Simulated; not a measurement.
Consider the cleavage of the Al–Ge bond: `[CH3][AlH][GeH2][CH3]` + H₂Te → `[CH3][AlH][TeH]` + `[CH3][GeH3]`.

Program: an electronic-structure code. Geometries: PBE0-D4/def2-TZVP. ΔE: electronic, gas phase. CCSD(T)/CBS adds triple-zeta CCSD(T) − MP2 to the extrapolated MP2 energy (def2 sets, frozen cores). Functionals use def2-TZVPP. B3LYP here is the variant with VWN-RPA as its local correlation; programs differ in this. Elements past krypton have def2 core potentials. For Ge, Te outer-core shells are correlated without core-valence functions, which leaves a few kJ/mol of doubt a bond. Scalar relativity is left out up to krypton. One conformer a species, not always the lowest.

```tsv
level	ΔE (kcal/mol)	difference from CCSD(T)/CBS
PBE-D4	-23.6	2.3
r2SCAN-D4	-25.5	0.4
PBE0-D4	-24.7	1.2
B2PLYP	-25.6	0.3
PBE	-23.7	2.2
r2SCAN	-25.6	0.3
PBE0	-24.9	1.0
B3LYP	-24.4	1.5
MP2/def2-TZVPP	-27.4	-1.5
SCS-MP2/def2-TZVPP	-26.5	-0.6
CCSD(T)/def2-TZVPP	-24.9	1.0
HF/def2-QZVPP	-27.7	-1.8
MP2/def2-QZVPP	-28.0	-2.1
SCS-MP2/def2-QZVPP	-27.2	-1.3
HF/CBS(def2)	-27.7	-1.8
CCSD/CBS(def2)	-25.8	0.1
CCSD(T)/CBS	-25.9	0
```

Largest T1 diagnostic among the species: 0.011.

From PBE to PBE0 (25 % exact exchange), in def2-TZVPP and without D4, ΔE moves by −1.2 kcal/mol.

CCSD(T)/CBS has its own doubt, a few kJ/mol and more with outer-core shells, so smaller differences from it don't rank the levels.

Wall-clock times of runs on species here (3 to 13 atoms): PBE-D4/def2-TZVPP single point (4 runs), 0.3 to 3.2 s each on 2 to 4 threads; PBE0-D4/def2-TZVP vibrational analysis (3 runs), 1.5 s to 1.9 min each on 2 threads. They ran on Arm Neoverse V1 or Arm Neoverse V2 (where recorded). Some hosts were shared, so the times are rough. The program was a development build.
